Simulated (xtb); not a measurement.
xtb input (GFN1-xTB):

```bash
xtb mol.xyz --gfn 1 --sp --chrg -1 --uhf 1
```
mol.xyz:
```
2

Tl    -0.00000000    -0.00000000    -1.24610888
I      0.00000000     0.00000000     1.90443055
```

Output:

```
-----------------------------------------------------------
     |                   =====================                   |
     |                           x T B                           |
     |                   =====================                   |
     |                         S. Grimme                         |
     |          Mulliken Center for Theoretical Chemistry        |
     |                    University of Bonn                     |
      -----------------------------------------------------------

   xtb is free software: you can redistribute it and/or modify it under
   the terms of the GNU Lesser General Public License as published by
   the Free Software Foundation, either version 3 of the License, or
   (at your option) any later version.

   xtb is distributed in the hope that it will be useful,
   but WITHOUT ANY WARRANTY; without even the implied warranty of
   MERCHANTABILITY or FITNESS FOR A PARTICULAR PURPOSE.  See the
   GNU Lesser General Public License for more details.

   Cite this work as:
   * C. Bannwarth, E. Caldeweyher, S. Ehlert, A. Hansen, P. Pracht,
     J. Seibert, S. Spicher, S. Grimme, WIREs Comput. Mol. Sci., 2020, 11,
     e01493. DOI: 10.1002/wcms.1493

   for GFN2-xTB:
   * C. Bannwarth, S. Ehlert and S. Grimme., J. Chem. Theory Comput., 2019,
     15, 1652-1671. DOI: 10.1021/acs.jctc.8b01176
   for GFN1-xTB:
   * S. Grimme, C. Bannwarth, P. Shushkov, J. Chem. Theory Comput., 2017,
     13, 1989-2009. DOI: 10.1021/acs.jctc.7b00118
   for GFN0-xTB:
   * P. Pracht, E. Caldeweyher, S. Ehlert, S. Grimme, ChemRxiv, 2019, preprint.
     DOI: 10.26434/chemrxiv.8326202.v1
   for GFN-FF:
   * S. Spicher and S. Grimme, Angew. Chem. Int. Ed., 2020, 59, 15665-15673.
     DOI: 10.1002/anie.202004239

   for ALPB and GBSA implicit solvation:
   * S. Ehlert, M. Stahn, S. Spicher, S. Grimme, J. Chem. Theory Comput.,
     2021, 17, 4250-4261. DOI: 10.1021/acs.jctc.1c00471

   for ddCOSMO and CPCM-X implicit solvation:
   * M. Stahn, S. Ehlert, S. Grimme, J. Phys. Chem. A,
     2023, XX, XXXX-XXXX. DOI: 10.1021/acs.jpca.3c04382

   for DFT-D4:
   * E. Caldeweyher, C. Bannwarth and S. Grimme, J. Chem. Phys., 2017,
     147, 034112. DOI: 10.1063/1.4993215
   * E. Caldeweyher, S. Ehlert, A. Hansen, H. Neugebauer, S. Spicher,
     C. Bannwarth and S. Grimme, J. Chem. Phys., 2019, 150, 154122.
     DOI: 10.1063/1.5090222
   * E. Caldeweyher, J.-M. Mewes, S. Ehlert and S. Grimme, Phys. Chem. Chem. Phys.
     2020, 22, 8499-8512. DOI: 10.1039/D0CP00502A

   for sTDA-xTB:
   * S. Grimme and C. Bannwarth, J. Chem. Phys., 2016, 145, 054103.
     DOI: 10.1063/1.4959605

   in the mass-spec context:
   * V. Asgeirsson, C. Bauer and S. Grimme, Chem. Sci., 2017, 8, 4879.
     DOI: 10.1039/c7sc00601b
   * J. Koopman and S. Grimme, ACS Omega 2019, 4, 12, 15120-15133.
     DOI: 10.1021/acsomega.9b02011

   for metadynamics refer to:
   * S. Grimme, J. Chem. Theory Comput., 2019, 155, 2847-2862
     DOI: 10.1021/acs.jctc.9b00143

   for SPH calculations refer to:
   * S. Spicher and S. Grimme, J. Chem. Theory Comput., 2021, 17, 1701-1714
     DOI: 10.1021/acs.jctc.0c01306

   for ONIOM refer to:
   * C. Plett, A. Katbashev, S. Ehlert, S. Grimme, M. Bursch,
     Phys. Chem. Chem. Phys., 2023, 25, 17860-17868. DOI: 10.1039/D3CP02178E

   for DIPRO refer to:
   * J. Kohn, N. Gildemeister, S. Grimme, D. Fazzi, A. Hansen,
     J. Chem. Phys., 2023, just accepted.

   for PTB refer to:
   * S. Grimme, M. Mueller, A. Hansen, J. Chem. Phys., 2023, 158, 124111.
     DOI: 10.1063/5.0137838

   with help from (in alphabetical order)
   P. Atkinson, C. Bannwarth, F. Bohle, G. Brandenburg, E. Caldeweyher
   M. Checinski, S. Dohm, S. Ehlert, S. Ehrlich, I. Gerasimov, C. Hölzer
   A. Katbashev, J. Kohn, J. Koopman, C. Lavigne, S. Lehtola, F. März, M. Müller,
   F. Musil, H. Neugebauer, J. Pisarek, C. Plett, P. Pracht, F. Pultar,
   J. Seibert, P. Shushkov, S. Spicher, M. Stahn, M. Steiner, T. Strunk,
   J. Stückrath, T. Rose, and J. Unsleber

   ID    Z sym.   atoms
    1   81 Tl     1
    2   53 I      2

           -------------------------------------------------
          |                Calculation Setup                |
           -------------------------------------------------

           -------------------------------------------------
          |                 G F N 1 - x T B                 |
           -------------------------------------------------

        Reference                      10.1021/acs.jctc.7b00118
      * Hamiltonian:
        H0-scaling (s, p, d)           1.850000    2.250000    2.000000
        zeta-weighting                 0.000000
      * Dispersion:
        s8                             2.400000
        a1                             0.630000
        a2                             5.000000
        s9                             0.000000
      * Repulsion:
        kExp                           1.500000
        rExp                           1.000000
      * Coulomb:
        alpha                          2.000000
        third order                    atomic
        anisotropic                    false
      * Halogen bond correction:
        rad-scale                      1.300000
        damping                        0.440000

          ...................................................
          :                      SETUP                      :
          :.................................................:
          :  # basis functions                  14          :
          :  # atomic orbitals                  13          :
          :  # shells                            5          :
          :  # electrons                        11          :
          :  # halogen bonds                     0          :
          :  max. iterations                   250          :
          :  Hamiltonian                  GFN1-xTB          :
          :  restarted?                      false          :
          :  GBSA solvation                  false          :
          :  PC potential                    false          :
          :  electronic temp.          300.0000000     K    :
          :  accuracy                    1.0000000          :
          :  -> integral cutoff          0.2500000E+02      :
          :  -> integral neglect         0.1000000E-07      :
          :  -> SCF convergence          0.1000000E-05 Eh   :
          :  -> wf. convergence          0.2000000E-04 e    :
          :  Broyden damping             0.4000000          :
          :  net charge                         -1          :
          :  unpaired electrons                  1          :
          ...................................................

 iter      E             dE          RMSdq      gap      omega  full diag
   1     -5.8867766 -0.588678E+01  0.460E+01    0.00       0.0  T
   2     -5.2751477  0.611629E+00  0.157E+01    0.00       1.0  T
   3     -5.2788444 -0.369662E-02  0.110E+01    0.00       1.0  T
   4     -5.1093669  0.169477E+00  0.272E+01    0.00       1.0  T
   5     -5.3040592 -0.194692E+00  0.659E+00    0.00       1.0  T
   6     -5.3182730 -0.142138E-01  0.440E+00    0.00       1.0  T
   7     -5.3031248  0.151482E-01  0.678E+00    0.00       1.0  T
   8     -5.3262615 -0.231367E-01  0.269E+00    0.00       1.0  T
   9     -5.3311789 -0.491742E-02  0.759E-01    0.00       1.0  T
  10     -5.3316531 -0.474157E-03  0.142E-01    0.00       1.0  T
  11     -5.3316690 -0.159602E-04  0.246E-02    0.00       2.9  T
  12     -5.3316695 -0.507329E-06  0.188E-03    0.00      37.6  T
  13     -5.3316695 -0.151061E-08  0.105E-03    0.00      67.6  T
  14     -5.3316695 -0.933817E-09  0.369E-05    0.00    1918.5  T
  15     -5.3316695 -0.116174E-11  0.574E-06    0.00   12328.5  T

   *** convergence criteria satisfied after 15 iterations ***

         #    Occupation            Energy/Eh            Energy/eV
      -------------------------------------------------------------
         1        2.0000           -0.6643483             -18.0778
         2        2.0000           -0.3445738              -9.3763
         3        2.0000           -0.2333166              -6.3489
         4        2.0000           -0.2185719              -5.9476
         5        2.0000           -0.2185719              -5.9476
         6        0.5000           -0.1078558              -2.9349 (HOMO)
         7        0.5000           -0.1078558              -2.9349 (LUMO)
         8                          0.0158620               0.4316
         9                          0.1315581               3.5799
        10                          0.1315581               3.5799
        11                          0.1486159               4.0440
       ...                                ...                  ...
        13                          0.2266897               6.1685
      -------------------------------------------------------------
                  HL-Gap            0.0000000 Eh            0.0000 eV
             Fermi-level           -0.1355348 Eh           -3.6881 eV

 SCC (total)                   0 d,  0 h,  0 min,  0.004 sec
 SCC setup                      ...        0 min,  0.000 sec (  3.463%)
 Dispersion                     ...        0 min,  0.000 sec (  1.385%)
 classical contributions        ...        0 min,  0.000 sec (  0.662%)
 integral evaluation            ...        0 min,  0.001 sec ( 21.502%)
 iterations                     ...        0 min,  0.002 sec ( 52.199%)
 molecular gradient             ...        0 min,  0.001 sec ( 15.869%)
 printout                       ...        0 min,  0.000 sec (  4.371%)

         :::::::::::::::::::::::::::::::::::::::::::::::::::::
         ::                     SUMMARY                     ::
         :::::::::::::::::::::::::::::::::::::::::::::::::::::
         :: total energy              -5.331542759379 Eh    ::
         :: gradient norm              0.029945918161 Eh/a0 ::
         :: HOMO-LUMO gap              0.000000000000 eV    ::
         ::.................................................::
         :: SCC energy                -5.331669534904 Eh    ::
         :: -> electrostatic           0.056269367399 Eh    ::
         :: repulsion energy           0.000608633083 Eh    ::
         :: dispersion energy         -0.000481857558 Eh    ::
         :: halogen bond corr.         0.000000000000 Eh    ::
         :: add. restraining           0.000000000000 Eh    ::
         :: total charge              -1.000000000000 e     ::
         :::::::::::::::::::::::::::::::::::::::::::::::::::::

           -------------------------------------------------
          |                Property Printout                |
           -------------------------------------------------

    * Orbital Energies and Occupations

         #    Occupation            Energy/Eh            Energy/eV
      -------------------------------------------------------------
         1        2.0000           -0.6643483             -18.0778
         2        2.0000           -0.3445738              -9.3763
         3        2.0000           -0.2333166              -6.3489
         4        2.0000           -0.2185719              -5.9476
         5        2.0000           -0.2185719              -5.9476
         6        0.5000           -0.1078558              -2.9349 (HOMO)
         7        0.5000           -0.1078558              -2.9349 (LUMO)
         8                          0.0158620               0.4316
         9                          0.1315581               3.5799
        10                          0.1315581               3.5799
        11                          0.1486159               4.0440
        12                          0.1486159               4.0440
        13                          0.2266897               6.1685
      -------------------------------------------------------------
Note: The following floating-point exceptions are signalling: IEEE_DENORMAL
normal termination of xtb
                  HL-Gap            0.0000000 Eh            0.0000 eV
             Fermi-level           -0.1355348 Eh           -3.6881 eV

  Mulliken/CM5 charges         n(s)   n(p)   n(d)
     1Tl   -0.77409 -0.77556   1.957  1.817  0.000
     2I    -0.22591 -0.22444   1.993  5.208  0.024

Wiberg/Mayer (AO) data.
largest (>0.10) Wiberg bond orders for each atom

 ---------------------------------------------------------------------------
     #   Z sym  total        # sym  WBO       # sym  WBO       # sym  WBO
 ---------------------------------------------------------------------------
     1  81 Tl   1.229 --     2 I    1.229
     2  53 I    1.229 --     1 Tl   1.229
 ---------------------------------------------------------------------------

Topologies differ in total number of bonds
Writing topology from bond orders to xtbtopo.mol

 dipole moment from electron density (au)
     X       Y       Z
   0.0000   0.0000   0.7635  total (Debye):    1.941

           -------------------------------------------------
          | TOTAL ENERGY               -5.331542759379 Eh   |
          | GRADIENT NORM               0.029945918161 Eh/α |
          | HOMO-LUMO GAP               0.000000000000 eV   |
           -------------------------------------------------

------------------------------------------------------------------------
------------------------------------------------------------------------
 total:
 SCF:
```
